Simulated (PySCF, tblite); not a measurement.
Compound: C7H9N2 (doublet state).
Bonds: C1–N2, N2–C3, C3–C4 (aromatic), C4–C5 (aromatic), C5–C6 (aromatic), C6–N7, C6–C8 (aromatic), C8–C9 (aromatic), C3–C9 (aromatic). Hydrogens: H10, H11, H12 on C1; H13 on N2; H14 on C5; H15, H16 on N7; H17 on C8; H18 on C9.

Jobs on this species (18 atoms, 65 electrons) with PySCF (density fitting) and tblite. Hardware of each: an Intel Xeon Platinum 8488C with one thread, on a shared host. Times come from a shared host and carry two figures at best.

| level and settings | work | basis functions | SCF cycles | wall time |
| --- | --- | --- | --- | --- |
| GFN2-xTB | Hessian by finite differences | – | – | – |
| GFN2-xTB | L-BFGS relaxation | – | – | – |
| UKS B3LYP, pcH-1 on C H N, non-relativistic, mean-field spin-orbit, GIAO | unrestricted SCF, g, hyperfine, density and orbital grids written | 315 | ? | ? |

Question: Fill in the missing figures.

Answer: 
- UKS B3LYP, pcH-1 on C H N, non-relativistic, mean-field spin-orbit, GIAO; unrestricted SCF, g, hyperfine, density and orbital grids written: 87 s, 17 SCF cycles
